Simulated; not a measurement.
All-electron atom: Np65+ in [Ar] 3d10 (the NIST ground configuration). Calculated with a radial shooting solver on a logarithmic mesh with Libxc functionals: scalar-relativistic Kohn-Sham, SCAN, spin-polarised, spherical densities, finite nucleus; meta-GGA in the generalised Kohn-Sham scheme; Fermi nuclear charge, rms radius 5.7436 fm. Some entries of the table are withheld. Estimate them.

orbital  occ.  eigenvalue (eV)  <r^2> (bohr^2)  <1/r> (bohr^-1)
1s          2        -123376.1       0.0002539              (1)
2s          2        -26537.56             (2)            29.58
2p          6        -22689.00        0.003379            24.56
3s          2        -9591.792         0.02323            11.12
3p          6              (3)         0.02461              (4)
3d         10              (5)             (6)            9.013

Answer. 
(1) 1s <1/r> (bohr^-1): 125.0
(2) 2s <r^2> (bohr^2): 0.003766
(3) 3p eigenvalue (eV): -8505.183
(4) 3p <1/r> (bohr^-1): 9.734
(5) 3d eigenvalue (eV): -7621.460
(6) 3d <r^2> (bohr^2): 0.02017

Run time: the calculation behind this took 0.15 s of wall time on one thread (processor not recorded).
